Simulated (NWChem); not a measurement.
System: C₂H₆Al₂F₄O₂; SMILES of its parts [F][Al]([O]C)[F].C[O][Al]([F])[F]

```xyz
16

Al     0.0000     0.0000    -1.3828
Al     0.0000     0.0000     1.3828
O     -0.1675     1.1859     0.0000
C     -0.2507     2.6048    -0.0001
H      0.2561     3.0044    -0.8900
H     -1.3039     2.9215    -0.0028
H      0.2507     3.0042     0.8931
F      1.3904     0.2520    -2.2547
F     -1.3904    -0.2520    -2.2547
O      0.1675    -1.1859     0.0000
C      0.2507    -2.6048    -0.0001
H     -0.2507    -3.0042     0.8931
H     -0.2561    -3.0044    -0.8900
H      1.3039    -2.9215    -0.0028
F      1.3903     0.2522     2.2548
F     -1.3903    -0.2522     2.2548
```
Atoms are numbered in this order, from 1.

Computed with NWChem. Pople sets run with spherical d functions. All runs use the structure optimised with PBE0/def2-SVP. No frequency run checked for a minimum. Total energies compare along this basis series because the functional is fixed.

| level | basis functions | energy (Ha) | highest occupied level (eV) | orbital gap (eV) |
|---|---|---|---|---|
| B3LYP/STO-3G | 64 | -1100.1570 | ? | 8.61 |
| B3LYP/3-21G | 110 | -1108.9643 | -9.00 | 8.60 |
| B3LYP/6-31G* | 160 | -1114.9803 | -9.23 | 8.67 |
| B3LYP/6-31+G* | 200 | -1115.0295 | -9.51 | 8.42 |
| B3LYP/6-311G** | 232 | -1115.2254 | -9.44 | 8.67 |
| B3LYP/6-311++G** | 278 | -1115.2475 | -9.59 | 8.39 |

Problem. Some entries are withheld; supply them.

Solution. 
- B3LYP/STO-3G, highest occupied level (eV): -3.33
